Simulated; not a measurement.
Species: Po. Configuration: [Hg] 6p3 7p1 (not the ground configuration). All-electron calculation, scalar-relativistic Kohn-Sham, SCAN, spin-unpolarised, spherical densities, finite nucleus; meta-GGA in the generalised Kohn-Sham scheme; Fermi nuclear charge, rms radius 5.5628 fm. Program: a radial shooting solver on a logarithmic mesh with Libxc functionals.

Unscreened Slater integrals over Kohn-Sham orbitals (hartree).

integral       value
F0(7p,7p)    0.10008
F2(7p,7p)   0.055590
F0(7p,6p)    0.12643
F2(7p,6p)   0.022274
G0(7p,6p)  0.0039012
G2(7p,6p)  0.0050849
F0(7p,6s)    0.12822
G1(7p,6s)  0.0070228
F0(7p,5d)    0.13043
F2(7p,5d)  0.0089471
G1(7p,5d)  0.0021739
G3(7p,5d)  0.0020060
F0(6p,6p)    0.34241
F2(6p,6p)    0.18468
F0(6p,6s)    0.38218
G1(6p,6s)    0.23238
F0(6p,5d)    0.42478
F2(6p,5d)    0.13051
G1(6p,5d)   0.047066
G3(6p,5d)   0.040769
F0(6s,6s)    0.44622
F0(6s,5d)    0.52955
G2(6s,5d)    0.10443
F0(5d,5d)    0.76995
F2(5d,5d)    0.40387
F4(5d,5d)    0.27085

Derived for the open shells (J is the average intra-shell exchange parameter used in DFT+U). 6p: J = F2/5 = 0.03694 hartree. 7p: J = F2/5 = 0.01112 hartree.

Timing: the calculation behind this needed 0.16 s on one thread (processor not recorded).
